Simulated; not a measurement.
Born–Oppenheimer molecular dynamics of ClH$_{8}$NOSi (12 atoms, charge 0, multiplicity 1). It starts from a rough guess of a transition structure, not a stationary point.

Method: UKS PBE-D4/STO-3G.

| Property | Result |
| --- | --- |
| ensemble | NVE (velocity Verlet) |
| time step | 0.5 fs |
| steps asked | 150 |
| starting velocities drawn for | 100 K |
| seed | 681784 |

Frames 1 fs apart, positions in Å.

Velocities at 55.0 fs (Å/ps):

```
Si -1.95 6.25 1.77
H 16.98 -20.57 7.84
H -8.92 21.86 -11.03
H -0.47 -14.87 25.44
Cl 1.11 -1.52 -3.03
H 21.84 -38.98 3.15
O -4.88 -8.37 -0.40
H 11.46 12.09 -1.02
N 6.08 3.71 6.38
H 11.40 -6.57 1.15
H -20.96 -13.61 -33.41
H -23.02 21.18 -17.04
```

```xyz
12
Properties=species:S:1:pos:R:3 time_fs=55.0 energy_less_start_eV=-0.516 T=496
Si -1.155 0.043 -1.123
H 0.411 -0.129 -1.050
H -1.480 -1.227 -1.782
H -2.566 0.307 -0.754
Cl -0.533 1.871 -2.032
H 0.114 0.023 1.324
O -1.034 0.082 0.919
H 1.409 -0.630 0.009
N 1.493 -0.338 1.096
H -1.218 0.956 1.289
H 2.252 0.407 1.109
H 1.811 -1.190 1.636
12
Properties=species:S:1:pos:R:3 time_fs=56.0 energy_less_start_eV=-0.506 T=488
Si -1.156 0.049 -1.121
H 0.423 -0.154 -1.040
H -1.487 -1.206 -1.795
H -2.565 0.296 -0.730
Cl -0.532 1.870 -2.035
H 0.129 -0.019 1.318
O -1.038 0.072 0.918
H 1.419 -0.615 0.016
N 1.499 -0.334 1.102
H -1.213 0.966 1.293
H 2.232 0.393 1.077
H 1.791 -1.170 1.620
12
Properties=species:S:1:pos:R:3 time_fs=57.0 energy_less_start_eV=-0.568 T=535
Si -1.158 0.055 -1.118
H 0.423 -0.187 -1.027
H -1.490 -1.187 -1.814
H -2.563 0.294 -0.710
Cl -0.531 1.869 -2.039
H 0.130 -0.064 1.294
O -1.040 0.061 0.918
H 1.423 -0.595 0.034
N 1.503 -0.330 1.106
H -1.217 0.998 1.299
H 2.222 0.386 1.052
H 1.780 -1.159 1.612
12
Properties=species:S:1:pos:R:3 time_fs=58.0 energy_less_start_eV=-0.666 T=611
Si -1.159 0.061 -1.114
H 0.412 -0.227 -1.010
H -1.490 -1.169 -1.839
H -2.560 0.300 -0.694
Cl -0.530 1.868 -2.042
H 0.115 -0.107 1.254
O -1.040 0.049 0.918
H 1.422 -0.573 0.061
N 1.506 -0.326 1.109
H -1.225 1.034 1.301
H 2.227 0.391 1.035
H 1.781 -1.165 1.616
12
Properties=species:S:1:pos:R:3 time_fs=59.0 energy_less_start_eV=-0.768 T=689
Si -1.159 0.066 -1.109
H 0.389 -0.270 -0.992
H -1.488 -1.152 -1.868
H -2.556 0.315 -0.682
Cl -0.530 1.867 -2.046
H 0.086 -0.143 1.205
O -1.039 0.038 0.919
H 1.414 -0.554 0.087
N 1.506 -0.322 1.110
H -1.230 1.056 1.293
H 2.246 0.408 1.028
H 1.794 -1.182 1.629
12
Properties=species:S:1:pos:R:3 time_fs=60.0 energy_less_start_eV=-0.839 T=744
Si -1.159 0.071 -1.104
H 0.355 -0.314 -0.972
H -1.483 -1.135 -1.902
H -2.551 0.339 -0.675
Cl -0.529 1.867 -2.050
H 0.047 -0.169 1.151
O -1.038 0.028 0.920
H 1.401 -0.542 0.103
N 1.506 -0.318 1.112
H -1.230 1.056 1.274
H 2.271 0.429 1.032
H 1.816 -1.201 1.643
12
Properties=species:S:1:pos:R:3 time_fs=61.0 energy_less_start_eV=-0.899 T=791
Si -1.159 0.075 -1.098
H 0.311 -0.358 -0.951
H -1.478 -1.114 -1.938
H -2.546 0.370 -0.673
Cl -0.529 1.867 -2.055
H 0.006 -0.183 1.101
O -1.036 0.018 0.922
H 1.386 -0.540 0.103
N 1.505 -0.314 1.114
H -1.223 1.030 1.246
H 2.293 0.445 1.046
H 1.842 -1.211 1.652
12
Properties=species:S:1:pos:R:3 time_fs=62.0 energy_less_start_eV=-0.937 T=819
Si -1.158 0.079 -1.092
H 0.262 -0.400 -0.930
H -1.473 -1.089 -1.975
H -2.539 0.407 -0.675
Cl -0.529 1.867 -2.059
H -0.026 -0.186 1.061
O -1.035 0.009 0.924
H 1.371 -0.548 0.090
N 1.505 -0.309 1.117
H -1.208 0.985 1.212
H 2.307 0.450 1.070
H 1.869 -1.207 1.651
12
Properties=species:S:1:pos:R:3 time_fs=63.0 energy_less_start_eV=-0.908 T=798
Si -1.158 0.083 -1.086
H 0.212 -0.440 -0.908
H -1.470 -1.059 -2.012
H -2.532 0.451 -0.681
Cl -0.529 1.867 -2.063
H -0.038 -0.180 1.034
O -1.035 0.000 0.925
H 1.360 -0.561 0.071
N 1.505 -0.305 1.120
H -1.188 0.937 1.179
H 2.310 0.442 1.099
H 1.895 -1.188 1.639
12
Properties=species:S:1:pos:R:3 time_fs=64.0 energy_less_start_eV=-0.876 T=775
Si -1.158 0.085 -1.080
H 0.169 -0.478 -0.886
H -1.470 -1.022 -2.047
H -2.523 0.498 -0.691
Cl -0.528 1.867 -2.068
H -0.026 -0.169 1.022
O -1.036 -0.011 0.925
H 1.356 -0.578 0.056
N 1.506 -0.301 1.123
H -1.167 0.908 1.154
H 2.302 0.424 1.131
H 1.918 -1.157 1.618
12
Properties=species:S:1:pos:R:3 time_fs=65.0 energy_less_start_eV=-0.944 T=825
Si -1.159 0.087 -1.074
H 0.136 -0.514 -0.864
H -1.472 -0.978 -2.080
H -2.514 0.549 -0.703
Cl -0.528 1.868 -2.073
H 0.008 -0.152 1.026
O -1.039 -0.024 0.924
H 1.360 -0.592 0.051
N 1.506 -0.297 1.126
H -1.151 0.914 1.141
H 2.288 0.403 1.162
H 1.940 -1.123 1.594
12
Properties=species:S:1:pos:R:3 time_fs=66.0 energy_less_start_eV=-0.994 T=863
Si -1.160 0.089 -1.068
H 0.119 -0.551 -0.843
H -1.479 -0.929 -2.111
H -2.503 0.602 -0.717
Cl -0.528 1.868 -2.077
H 0.050 -0.134 1.043
O -1.042 -0.038 0.922
H 1.373 -0.603 0.060
N 1.506 -0.293 1.127
H -1.138 0.949 1.138
H 2.275 0.387 1.190
H 1.962 -1.098 1.572
```

Of the whole run (75 fs, mean temperature of the second half 663 K): The conserved energy stayed within 0.88 meV per atom of its start (net change -0.59 meV per atom), so the integration is sound. The system heated up, since it started high on the potential surface and ran downhill. A run of 0.075 ps of so small a system gives no equilibrium averages. The orbitals stay closed-shell, which can raise the energy where a bond breaks towards radicals; this wasn't checked here. Limits of this set-up: minimal basis.

Run time: 6.5 min on 1 thread of Arm Neoverse V2, on a shared host, peak memory 0.11 GiB.
